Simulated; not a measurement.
The numbers below are computed, except where a source is named.
Tc+, 42 electrons, occupied as [Kr] 4d5 5s1. Level of theory: scalar-relativistic Kohn-Sham, BLYP, spin-polarised, spherical densities, finite nucleus; open shells are filled with parallel spins first (spin-orbit coupling, left out, can overturn this in heavy ions); Fermi nuclear charge, rms radius 4.4112 fm (a radial shooting solver on a logarithmic mesh with Libxc functionals).

Unscreened Slater integrals over Kohn-Sham orbitals (cm^-1). They are taken over the spin-up orbitals.

integral    value
F0(5s,5s)   66617
F0(5s,4d)   79622
G2(5s,4d)   16585
F0(5s,4p)   83652
G1(5s,4p)  5792.1
F0(5s,4s)   84517
G0(5s,4s)  3719.5
F0(4d,4d)  120270
F2(4d,4d)   59390
F4(4d,4d)   38499
F0(4d,4p)  138730
F2(4d,4p)   66519
G1(4d,4p)   82280
G3(4d,4p)   49957
F0(4d,4s)  143260
G2(4d,4s)   58585
F0(4p,4p)  168330
F2(4p,4p)   88356
F0(4p,4s)  176560
G1(4p,4s)  119590
F0(4s,4s)  186270

Derived for the open shells (J is the average intra-shell exchange parameter used in DFT+U). 4d: Racah B = F2/49 - 5 F4/441 = 775.5 cm^-1, C = 35 F4/441 = 3056 cm^-1, C/B = 3.94, F4/F2 = 0.648, J = (F2 + F4)/14 = 6992 cm^-1.

Run time: the run behind this took 0.27 s of wall time on one thread (processor not recorded).
